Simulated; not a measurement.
Reactions of `[SiH3][NH][AlH][SiH2]Cl`.

Calculated with an electronic-structure code (gas phase, PBE0-D4/def2-TZVP geometries, no zero-point term in ΔE). CBS: MP2 limit from def2 TZ/QZ plus the TZ coupled-cluster correction, frozen cores. This one scheme is used for every species. Double bonds are as drawn, so ΔE can hold a change between cis and trans. Functionals use def2-TZVPP. For As outer-core shells are correlated without core-valence functions, which leaves a few kJ/mol of doubt a bond. Scalar relativity is left out up to krypton. One conformer a species, not always the lowest. Close contacts that the SMILES don't draw, and that count in the energies: Cl···Al 2.50 Å in `[SiH3][CH2][AlH][SiH2]Cl`.

```
                                                                                  reaction  r2SCAN-D4 (eV)  PBE0-D4 (eV)
                                    `[SiH3][NH][AlH][SiH2]Cl` → `[NH2][AlH][SiH2][SiH2]Cl`            0.26          0.20
                                   `[SiH3][NH][AlH][SiH2]Cl` → `[NH2][AlH][SiH]([SiH3])Cl`            0.39          0.33
                      `[SiH3][NH][AlH][SiH2]Cl` + HCl → `[SiH3][NH][AlH][Cl]` + `[SiH3]Cl`           -1.71         -1.57
                  `[SiH3][NH][AlH][SiH2]Cl` + ethanol → `CCO[SiH2]Cl` + `[AlH2][NH][SiH3]`           -1.06         -0.90
    `[SiH3][NH][AlH][SiH2]Cl` + `C[SiH](N)Cl` → `C[SiH](Cl)N[SiH2]Cl` + `[AlH2][NH][SiH3]`           -0.64         -0.55
`[SiH3][NH][AlH][SiH2]Cl` + `[SiH3]C[AsH2]` → `[SiH3][CH2][AlH][SiH2]Cl` + `[SiH3]N[AsH2]`            1.00          0.98
                          `[SiH3][NH][AlH][SiH2]Cl` + H–F → `F[SiH2][AlH][NH][SiH3]` + HCl           -0.26         -0.17
            `[SiH3][NH][AlH][SiH2]Cl` + `C[SiH3]` → `[SiH3][CH2][AlH][SiH2]Cl` + `N[SiH3]`            1.00          0.97
                        `[SiH3][NH][AlH][SiH2]Cl` + H₂S → `S[SiH2]Cl` + `[AlH2][NH][SiH3]`           -0.60         -0.52
     `[SiH3][NH][AlH][SiH2]Cl` + `C/C(Cl)=C/F` → `F[SiH2][AlH][NH][SiH3]` + `C/C(Cl)=C\Cl`           -0.43         -0.40
```

Problem. Give the CCSD(T)/CBS values in the same order. (Estimate.)

Solution. The program gave: 0.34, 0.47, -1.70, -1.08, -0.69, 1.07, -0.22, 1.05, -0.59, -0.53 eV.

Largest T1 diagnostic: 0.013, for `[NH2][AlH][SiH2][SiH2]Cl`.

Wall times of runs on species here (2 to 13 atoms): PBE0-D4/def2-TZVPP single point (22 runs), 0.15 to 6.5 s each on 2 to 4 threads, plus one NVIDIA H100 GPU for one of the runs; r2SCAN-D4/def2-TZVPP single point (22 runs), 0.45 to 9.5 s each on 2 to 4 threads, plus one NVIDIA H100 GPU for one of the runs; CCSD(T)/def2-TZVPP single point (22 runs), 0.25 s to 17 min each on 2 to 4 threads, plus one NVIDIA H100 GPU for 3 of the runs; PBE0-D4/def2-TZVP vibrational analysis (15 runs), 1.2 s to 5.1 min each on 2 to 4 threads, plus one NVIDIA H100 GPU for one of the runs. They ran on various AMD EPYC and Arm Neoverse processors (where recorded). Some hosts and some GPUs were shared with other jobs. The program was a development build.
